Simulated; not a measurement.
Task: Coulomb parameter of the 4d shell of the niobium ion Nb3+ in the model configuration [Kr] 4d1 5p1, as a second difference U = [E(n + 0.5) + E(n - 0.5) - 2 E(n)] / (0.5)^2 with all orbitals relaxed. "Bare": the charge of the atom changes with n. "Screened": the 5p shell takes up the change at fixed total charge, which measures U(4d,4d) + U(5p,5p) - 2 U(4d,5p). All-electron calculation, scalar-relativistic Kohn-Sham, LDA (Slater exchange, Perdew-Wang correlation), spin-unpolarised, spherical densities, finite nucleus; Fermi nuclear charge, rms radius 4.324 fm. Program: a radial shooting solver on a logarithmic mesh with Libxc functionals. Estimate both.

Result: U(bare) = 12.511 eV, U(screened by 5p) = 2.125 eV, against the Slater integral F0(4d,4d) = 14.889 eV with frozen orbitals.

Timing: 5 timed runs behind this took 0.11 s of wall time each, on one thread (processor not recorded).
